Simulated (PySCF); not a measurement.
Theory: PySCF 2.14.0, delta-SCF UKS SCAN, pcX-2 on the ionised atom, pcseg-1 elsewhere, spin-free X2C. Geometries: PBE0-D3(BJ)/def2-SVP; isolated species, one conformer each. Values against the vacuum level.

(1) Order these sites by rising C 1s binding energy.
A. C6 in `[CH2:1]=[CH:2][C:3](=[NH:4])[CH:5]=[CH2:6]`
B. C2 in `[N:1]#[C:2][CH2:3][CH:4]1[CH2:5][CH2:6]1`
C. C5 in `[CH:1]#[C:2][C@H:3]1[CH2:4][CH2:5][AlH:6][CH2:7]1`
D. C3 in `[CH:1]1=[CH:2][CH2:3][Se:4][CH2:5]1`

Answers

(1) C (289.36 eV), A (290.26 eV), D (291.06 eV), B (292.23 eV).

From the lowest up, the atoms are bonded to: C, 2 H and Al (289.36); C (double bond) and 2 H (290.26); C, Se and 2 H (291.06); N (triple bond) and C (292.23).

1 of these hole states is spin-contaminated (⟨S²⟩ 0.92, against 0.75; counted from 0.85) and less certain.

Timing: 4 timed runs behind this (inputs of 11 to 16 atoms) took 22 s to 3.4 min of wall time each, on one thread of various Arm Neoverse and Intel Xeon processors. The hosts were shared with other jobs, which can slow a run.
